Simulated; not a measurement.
Q: The mean radii <r> (bohr) of the occupied orbitals of an atom or ion are listed with their occupations. Calculated with a radial shooting solver on a logarithmic mesh with Libxc functionals: Dirac Kohn-Sham, BLYP, spin-unpolarised, spherical densities, finite nucleus; Fermi nuclear charge, rms radius of each element as measured or else 0.836 A^(1/3) + 0.57 fm.

| orbital | occ. | <r> |
|---|---|---|
| 1s1/2 | 2 | 0.01302 |
| 2s1/2 | 2 | 0.05379 |
| 2p1/2 | 2 | 0.04333 |
| 2p3/2 | 4 | 0.05397 |
| 3s1/2 | 2 | 0.1402 |
| 3p1/2 | 2 | 0.1314 |
| 3p3/2 | 4 | 0.1505 |
| 3d3/2 | 4 | 0.1295 |
| 3d5/2 | 6 | 0.1351 |
| 4s1/2 | 2 | 0.3039 |
| 4p1/2 | 2 | 0.3015 |
| 4p3/2 | 4 | 0.3388 |
| 4d3/2 | 4 | 0.3342 |
| 4d5/2 | 6 | 0.3452 |
| 4f5/2 | 6 | 0.3314 |
| 4f7/2 | 8 | 0.3367 |
| 5s1/2 | 2 | 0.6270 |
| 5p1/2 | 2 | 0.6494 |
| 5p3/2 | 4 | 0.7293 |
| 5d3/2 | 4 | 0.8095 |
| 5d5/2 | 6 | 0.8377 |
| 6s1/2 | 2 | 1.392 |
| 6p1/2 | 2 | 1.561 |
| 6p3/2 | 4 | 1.832 |
| 7s1/2 | 2 | 4.088 |
| 5f5/2 | 6 | 1.357 |
| 5f7/2 | 1 | 1.432 |

Name the element and its charge. Open shells, if any, fill j = l - 1/2 first.

A: Z = 95, americium, charge 0: Am in [Rn] 5f7 7s2. The 1s radius gives Z: for a bare nucleus <r> = (2 gamma + 1)/(2Z) with gamma = sqrt(1 - (Z/c)^2), 0.01285 bohr for Z = 95, and screening makes it slightly larger (0.01302 here). The occupations add up to 95, and the charge is Z minus that.

Time and hardware: the run behind this took 0.24 s (wall time) on one thread (processor not recorded).
